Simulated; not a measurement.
As3+, 30 electrons, occupied as [Ar] 3d9 4s2 4p1 (not the ground configuration).

Method: scalar-relativistic Kohn-Sham, exchange-only B88, spin-polarised, spherical densities, point nucleus; open shells are filled with parallel spins first; computed with a radial shooting solver on a logarithmic mesh with Libxc functionals.

Energy parts (eV):
total: -61390.446
kinetic: 62614.680
electron-nucleus: -146673.783
Hartree: 24872.889
exchange: -2204.232

Orbitals (lengths in bohr, moments of r in powers of bohr):
orbital  occ.  eigenvalue (eV)   <1/r>
1s up       1        -11770.71   33.47
1s down     1        -11770.63   33.47
2s up       1        -1536.486   7.367
2s down     1        -1535.492   7.370
2p up       3        -1353.477   7.220
2p down     3        -1352.691   7.223
3s up       1        -236.6686   2.407
3s down     1        -234.9780   2.404
3p up       3        -179.8876   2.260
3p down     3        -178.2001   2.257
3d up       5         -86.4165   1.970
3d down     4         -84.6617   1.966
4s up       1         -48.0085  0.7890
4s down     1         -46.1949  0.7894
4p up       1         -35.7173  0.6816
4p down     0         -33.9388  0.6777
4d up       0         -19.4148  0.4807
4d down     0         -18.0504  0.4622
5s up       0         -17.9770  0.3546

The highest occupied level is 4p up at -35.717 eV. Spin moment in Bohr magnetons: 2.

The calculation behind this took 0.14 s (wall time) on one thread (processor not recorded).
